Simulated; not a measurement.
C2H8GaNO2 (`C[N](C)[Ga]([OH])[OH]`) at its PBE0-D4/def2-TZVP geometry, where that method's forces vanish. Total charge 0; spin multiplicity 1.

```xyz
14

C     1.0300   -0.8587    0.9977
N     0.3975    0.0386    0.0701
C     1.2966    0.9994   -0.5183
Ga   -1.3594   -0.0024   -0.3478
O    -1.9659    1.1900   -1.5212
O    -2.5533   -1.1479    0.3214
H     1.4871   -0.3180    1.8395
H     1.8267   -1.4456    0.5173
H     0.3103   -1.5666    1.4166
H     0.7644    1.6523   -1.2122
H     2.1063    0.5046   -1.0743
H     1.7662    1.6329    0.2482
H    -2.9064    1.1005   -1.6873
H    -2.2003   -1.7792    0.9504
```

Problem. What forces (eV/Å) does B3LYP-D4/def2-TZVPP give on these atoms in the Gaussian-basis code of the program? (An estimate is asked.)

Solution. The program gave:
```
C1   0.101 -0.217  0.211
N2  -0.036  0.002 -0.011
C3   0.162  0.231 -0.155
Ga4  0.056 -0.007  0.021
O5  -0.079  0.146 -0.145
O6  -0.148 -0.144  0.084
H7  -0.014 -0.030 -0.033
H8  -0.030  0.023  0.028
H9   0.047  0.035 -0.018
H10  0.048 -0.033  0.041
H11 -0.029  0.030  0.023
H12 -0.013 -0.024 -0.039
H13 -0.040  0.035 -0.040
H14 -0.024 -0.045  0.032
```

B3LYP here is the variant with VWN-RPA as its local correlation; programs differ in this.

Wall-clock times of runs on this molecule (14 atoms): PBE0-D4/def2-TZVPP single point, 6.5 s; B3LYP-D4/def2-TZVPP single point, 10 s; PBE0-D4/def2-TZVP relaxation, 80 s; PBE0-D4/def2-TZVP vibrational analysis, 7.8 min. They ran on 4 threads of Arm Neoverse V1. The hosts were shared with other jobs. The program was a development build.
